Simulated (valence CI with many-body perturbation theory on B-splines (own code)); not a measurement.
# E1 line list for Db II

Method: relativistic CI+MBPT: four valence electrons over a frozen Dirac-Fock core [Rn] 5f14, radial functions for each j: 7 s, 7 p, 8 d, 6 f, 4 g, 1 h, with the one-electron correlation potential Σ1, the two-electron term Σ2, the three-electron term Σ3, Breit, model QED; selected CI, second order for the rest, scaled by the run's own slope (own B-spline code, finite nucleus).

For open d shells near neutrality this method errs by about 400 cm⁻¹ on average, and by 1,000 to 3,000 in the worst levels. Among the levels kept, up to 400 cm⁻¹ of a level comes from second order outside the variational space, and about a tenth of that is noise between levels of different J, which matters for small intervals.

Lines 51 to 100 of 574 in falling wavelength, among levels below 9.779 eV, chosen from the strongest by gf and those to the six lowest levels. Wavelengths and rates use the calculated energies, so an error of 400 cm⁻¹ moves a line at 352.6 nm by 1.4 % and its rate by three times that or more. Electric multipoles are in the length gauge, E1 and E2 with the static RPA response of the core. Weak lines are less certain than strong ones. Lines between different terms over intervals too small for the method are left out, as are lines whose strength nearly cancels. Where a level lies close to another of its J and parity, the split of strength between their lines is uncertain. The highest levels of a list are the least certain.

Names give the largest LS component (configuration and term), which can be under half, so a name can repeat, a term be missing and a line seem to break the LS rules; names also repeat where a configuration has a term twice. Letters in brackets count levels of one name in rising energy.

| λ vac (nm) | Upper | Lower | A (s⁻¹) | S (a.u.) |
| --- | --- | --- | --- | --- |
| 352.6 | 6d³7p ⁵F°_4 [a] | 6d⁴ ⁵D_3 | 1.44e+07 | 2.80e+00 |
| 351.7 | 6d²7s7p ⁵F°_5 | 6d³7s ³H_5 [a] | 9.38e+06 | 2.22e+00 |
| 351.5 | 6d²7s7p ⁵D°_2 [c] | 6d³7s ⁵P_1 | 2.34e+07 | 2.51e+00 |
| 350.8 | 6d7s7p² ⁵F_2 | 6d²7s7p ⁵D°_1 [a] | 1.41e+07 | 1.51e+00 |
| 349.7 | 6d7s²8s ³D_1 | 6d²7s7p ⁵D°_2 [a] | 3.71e+07 | 2.35e+00 |
| 349.1 | 6d7s²8s ³D_1 | 6d7s²7p ³P°_0 | 3.37e+07 | 2.12e+00 |
| 349.1 | 6d²7s8s ⁵F_2 | 6d²7s7p ³G°_3 [b] | 2.99e+07 | 3.14e+00 |
| 348.9 | 6d²7s7p ³D°_3 [d] | 6d⁴ ³H_4 | 1.09e+07 | 1.60e+00 |
| 347.4 | 6d³7p ⁵P°_2 | 6d⁴ ⁵D_3 | 1.86e+07 | 1.92e+00 |
| 347.4 | 6d²7s7p ⁵F°_2 | 6d²7s² ³P_2 | 1.99e+07 | 2.06e+00 |
| 345.1 | 6d7s²7p ³D°_1 | 6d²7s² ³F_2 | 8.86e+06 | 5.39e-01 |
| 344.3 | 6d²7s7p ³F°_3 [e] | 6d⁴ ⁵D_3 | 1.46e+07 | 2.06e+00 |
| 344.2 | 6d³7p ⁵F°_3 | 6d⁴ ⁵D_2 | 2.07e+07 | 2.91e+00 |
| 343.5 | 6d²7s7p ³D°_3 [a] | 6d³7s ³D_3 [a] | 1.54e+07 | 2.16e+00 |
| 342.5 | 6d7s²8s ³D_2 | 6d²7s7p ⁵D°_2 [a] | 2.29e+07 | 2.27e+00 |
| 341.4 | 6d7s²8s ³D_1 | 6d7s²7p ³D°_2 [b] | 2.77e+07 | 1.63e+00 |
| 340.8 | 6d³7p ⁵F°_2 | 6d⁴ ⁵D_2 | 2.23e+07 | 2.18e+00 |
| 340.1 | 6d³7p ³D°_1 [b] | 6d³7s ³D_1 [a] | 3.83e+07 | 2.23e+00 |
| 338.0 | 6d²7s7p ³H°_4 | 6d³7s ⁵F_5 | 8.31e+06 | 1.42e+00 |
| 337.9 | 6d²7s8s ⁵F_2 | 6d²7s7p ⁵S°_2 [a] | 1.72e+07 | 1.64e+00 |
| 337.1 | 6d²7s7p ³P°_2 | 6d³7s ³D_3 [a] | 2.70e+07 | 2.56e+00 |
| 335.8 | 6d²7s7p ⁵G°_2 | 6d²7s² ³F_2 | 7.85e+06 | 7.33e-01 |
| 335.4 | 6d²7s7p ³G°_4 [b] | 6d³7s ³H_4 | 2.25e+07 | 3.77e+00 |
| 334.5 | 6d7s²8s ³D_2 | 6d7s²7p ³D°_2 [b] | 2.35e+07 | 2.17e+00 |
| 332.8 | 6d²7s7p ¹P°_1 | 6d⁴ ⁵D_2 | 2.86e+07 | 1.56e+00 |
| 332.5 | 6d²7s7p ⁵D°_0 [a] | 6d³7s ⁵F_1 | 2.79e+07 | 5.06e-01 |
| 331.3 | 6d²7s7p ³G°_5 [a] | 6d³7s ³H_5 [b] | 1.70e+07 | 3.36e+00 |
| 329.6 | 6d²7s7p ⁵G°_3 [a] | 6d²7s² ³F_2 | 9.84e+06 | 1.22e+00 |
| 329.5 | 6d²7s7p ³G°_3 [a] | 6d³7s ⁵F_3 | 1.19e+07 | 1.47e+00 |
| 328.2 | 6d³7p ⁵G°_4 | 6d³7s ³F_3 [a] | 1.89e+07 | 2.98e+00 |
| 327.4 | 6d²7s7p ⁵S°_2 [a] | 6d²7s² ¹D_2 | 2.01e+07 | 1.74e+00 |
| 327.3 | 6d³7p ⁵D°_0 [c] | 6d⁴ ⁵D_1 | 1.06e+08 | 1.84e+00 |
| 326.2 | 6d³7p ⁵D°_3 [a] | 6d⁴ ⁵D_3 | 2.45e+07 | 2.94e+00 |
| 324.8 | 6d²7s8s ⁵F_3 | 6d7s²7p ³F°_3 [b] | 1.61e+07 | 1.90e+00 |
| 324.8 | 6d²7s7p ³F°_2 [f] | 6d⁴ ⁵D_3 | 3.72e+07 | 3.14e+00 |
| 323.8 | 6d²7s7p ³D°_2 [c] | 6d³7s ³F_3 [b] | 3.19e+07 | 2.67e+00 |
| 323.5 | 6d²7s7p ⁵D°_2 [b] | 6d³7s ⁵F_3 | 1.65e+07 | 1.37e+00 |
| 322.3 | 6d³7p ¹F°_3 | 6d³7s ¹G_4 | 3.31e+07 | 3.83e+00 |
| 322.2 | 6d²7s7p ⁵F°_5 | 6d³7s ³G_4 | 8.21e+06 | 1.49e+00 |
| 321.0 | 6d²7s7p ³P°_1 [b] | 6d³7s ³P_2 [b] | 3.47e+07 | 1.70e+00 |
| 320.4 | 6d²7s7p ³F°_2 [d] | 6d³7s ³D_2 [a] | 3.35e+07 | 2.72e+00 |
| 320.4 | 6d²7s7p ³F°_3 [d] | 6d³7s ³F_4 [a] | 1.98e+07 | 2.25e+00 |
| 318.7 | 6d³7p ³G°_4 | 6d⁴ ⁵D_4 | 3.32e+07 | 4.77e+00 |
| 318.0 | 6d³7p ⁵D°_1 [d] | 6d⁴ ⁵D_2 | 4.56e+07 | 2.17e+00 |
| 316.5 | 6d²7s7p ³F°_2 [a] | 6d³7s ³G_3 | 5.07e+07 | 3.97e+00 |
| 315.8 | 6d²7s7p ³F°_3 [d] | 6d³7s ³D_3 [a] | 1.31e+07 | 1.43e+00 |
| 315.5 | 6d²7s7p ⁵D°_0 [a] | 6d²7s² ³P_1 | 4.15e+07 | 6.43e-01 |
| 315.2 | 6d²7s7p ³F°_4 [a] | 6d³7s ⁵F_5 | 4.35e+07 | 6.06e+00 |
| 314.5 | 6d²7s7p ³D°_2 [c] | 6d³7s ¹D_2 [a] | 1.73e+07 | 1.33e+00 |
| 314.5 | 6d³7p ⁵D°_3 [b] | 6d⁴ ⁵D_3 | 1.39e+07 | 1.50e+00 |

The calculation behind this took 6.7 min (wall time) on one thread of Intel Xeon at 2.3 GHz. The host was shared with other jobs, which can slow a run.
